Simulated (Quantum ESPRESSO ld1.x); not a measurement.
Q: Coherent X-ray form factor from a spherical all-electron density. All-electron calculation, scalar-relativistic Kohn-Sham, relativistic LDA (MacDonald-Vosko exchange, VWN5 correlation), spin-unpolarised, spherical densities, point nucleus. Program: ld1.x of Quantum ESPRESSO 7.5.

sin(theta)/lambda (1/angstrom),f0 (electrons)
0.05,64.872
0.1,64.490
0.15,63.863
0.2,63.005
0.25,61.933
0.3,60.669
0.4,57.668
0.5,54.212
0.6,50.515
0.8,43.093
1,36.383
1.25,29.521
1.5,24.310
2,17.750

The species is in the configuration that NIST lists as its ground one. Which atom or ion scatters so?

A: The neptunium ion Np28+, [Kr] 4d10 4f14 5s2 5p3. Extrapolating in s^2 from the first two rows gives f0(0) = 65.0, near the electron count 65; among species with that count, the fall with angle is slower the higher Z, and the table is that of Z = 93.

Time and hardware: the run behind this took 1.7 s on one thread (processor not recorded).
